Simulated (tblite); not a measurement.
Method: GFN2-xTB as coded in tblite; computed harmonic values from a numerical Hessian at the method's own geometry, unscaled. This tight-binding method is rough: wavenumbers can miss measured ones by several per cent, in bad cases by 10 to 20. Modes of hydrogen on silicon can be 10 to 20 % off. One conformer each. Thermal functions are those of the rigid rotor and harmonic oscillator, without mixing of conformers.

Task: Order these by their ideal-gas entropy at 500 K and 1 bar, highest first (J/(mol K)).
A. `C/C(CC#N)=C(\F)CF`
B. `c1(cnn(CC(F)(F)F)c1)C`
C. `C1(/P=C(\F)C)=CCCC1`
D. `CCc1cpccn1`
E. `O=C(O)[C@@H]1CCO[Si@H]1F`
F. `FC(F)(F)[C@]1(C[C@@H]1[SiH3])F`
G. `C=C1[Si@@H](O)C([SiH3])=C[S@]1=O`

Result: G (581.2), B (546.2), F (522.7), C (517.0), A (508.1), E (500.9), D (458.9).

| SMILES | atoms | mass (u) | symmetry number | modes under 300 cm⁻¹ | ZPE (kJ/mol) | S translation (J/(mol K)) | S rotation | S vibration | S | Cp |
| --- | --- | --- | --- | --- | --- | --- | --- | --- | --- | --- |
| C=C1[Si@@H](O)C([SiH3])=C[S@]1=O | 17 | 175.98 | 1 | 10 | 272.1 | 184.1 | 134.4 | 262.7 | 581.2 | 263.5 |
| Cc1cnn(CC(F)(F)F)c1 | 18 | 164.06 | 1 | 7 | 334.4 | 183.2 | 132.8 | 230.2 | 546.2 | 244.1 |
| FC(F)(F)[C@@]1(F)C[C@@H]1[SiH3] | 15 | 158.02 | 1 | 7 | 235.2 | 182.7 | 130.2 | 209.8 | 522.7 | 226.5 |
| C/C(F)=P/C1=CCCC1 | 19 | 144.05 | 1 | 8 | 396.8 | 181.6 | 130.3 | 205.2 | 517.0 | 235.8 |
| C/C(CC#N)=C(\F)CF | 16 | 131.05 | 1 | 7 | 307.5 | 180.4 | 128.9 | 198.8 | 508.1 | 211.4 |
| O=C(O)[C@@H]1CCO[Si@H]1F | 16 | 150.01 | 1 | 7 | 294.9 | 182.1 | 129.3 | 189.4 | 500.9 | 219.1 |
| CCc1cpccn1 | 16 | 125.04 | 1 | 5 | 329.1 | 179.8 | 126.4 | 152.6 | 458.9 | 198.6 |

Entropies and Cp are for 500 K and 1 bar.

Cost: 3 of the runs behind this (GFN2-xTB harmonic vibrations; inputs of 15 to 17 atoms) took 0.41 to 0.9 s of wall time each, on one thread of Arm Neoverse V1 or Arm Neoverse V2. The hosts were shared with other jobs.
